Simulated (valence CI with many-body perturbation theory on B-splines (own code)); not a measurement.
## Th LXXVIII: key properties

Level of theory: relativistic CI+MBPT: three valence electrons over a frozen Dirac-Fock core [Ne], a basis of 9 s, 9 p, 8 d, 6 f, 3 g, 1 h functions for each j, with the one-electron correlation potential Σ1, the two-electron term Σ2, the three-electron term Σ3, Breit, model QED; selected CI, second order for the rest, scaled by the run's own slope (own B-spline code, finite nucleus).

The last digits are not significant, and no measured levels were compared; by estimate large intervals hold to a few tenths of a per cent, small ones and those within an open d or f shell to about a per cent.

Levels are named by their leading jj configuration (3d3/2^4 stands for four electrons in 3d with j = 3/2), which in mixed levels can hold well under half, so a name can repeat and another be missing.

Rates and lifetimes use the calculated energies. Strong lines usually hold to 10 to 20 %, long lifetimes can be off by a factor of two.

Task: What is the ground level?

Result: (3s^2 3p1/2) J=1/2, composition 100 % 3s2 3p 2P°, g = 0.636.

Task: Among levels below 2521.2 eV, which E1 lines absorb most strongly from the ground level?

Result: to (3s^2 3d3/2) J=3/2 at 0.9924 nm, f = 0.691; to (3s 3p1/2 3p3/2) J=1/2 at 1.033 nm, f = 0.272; to (3s 3p1/2 3p3/2) J=3/2 at 1.047 nm, f = 0.104.

Task: What are the static dipole polarisabilities of the lowest levels?

Result: (3s^2 3p1/2) J=1/2 0.000964 bohr³, of which the core gives 1.78e-05.

Task: What is the ionisation energy?

Result: 10972 eV; NIST lists 10970 ± 120 eV (theoretical).

Task: How well does LS coupling describe the low levels?

Result: Among the lowest 20 levels the leading LS term, summed over configurations, holds 59 % on average. For single configurations the figures are 56 % in LS and 93 % in jj coupling. Terms mix most in the J = 3/2 level at 1423.7 eV, where the leading one holds 35 %.

Timing: the calculation behind this took 17 s of wall time on one thread of Arm Neoverse V1. The host was shared with other jobs.
